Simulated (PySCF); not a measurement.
A GIAO shielding run with PySCF 2.14.0 with density-fitted response routines (density fitting, non-relativistic, gas phase) on `N1CC=C[Si@@H](C(C)=O)[SiH2]1`, C$_{5}$H$_{11}$NOSi$_{2}$:

```
$ OMP_NUM_THREADS=1 python probes_run.py task.json out

{"job": {"kind": "nmr", "xc": "PBE0", "basis": "pcSseg-1"}, "charge": 0, "multiplicity": 1}
C      2.274682    -0.311449    -1.078249
C      2.263822     0.674169     0.062326
O      3.232097     1.341211     0.347620
Si     0.609983     0.891326     1.030714
C     -0.026945    -0.846041     1.445731
C     -0.972239    -1.493279     0.770012
C     -1.698583    -0.969363    -0.447033
N     -2.218764     0.378495    -0.320159
Si    -1.113549     1.710433    -0.286431
H      1.543202     0.003614    -1.820716
H      1.977237    -1.290067    -0.706721
H      3.259244    -0.370262    -1.537732
H      0.970659     1.547347     2.295518
H      0.386685    -1.344229     2.315655
H     -1.285967    -2.482092     1.086847
H     -2.528048    -1.641478    -0.687843
H     -1.015383    -0.972038    -1.303611
H     -3.006830     0.406380     0.308206
H     -0.752994     1.945384    -1.695356
H     -1.903455     2.832618     0.218186
```

Hardware: 1 thread of an Arm Neoverse V2, shared host. The job also computes population analyses, field gradients, ring-centre shieldings.

Question: How large is the calculation?

Answer: 84 electrons, 222 basis functions and 1192 auxiliary functions.

Question: How long does it take, and how much memory does it need?

Answer: 46 s of wall time, with 15 SCF cycles and 5 response iterations; peak memory 1 GiB. Times on a shared host scatter by some tens of per cent.
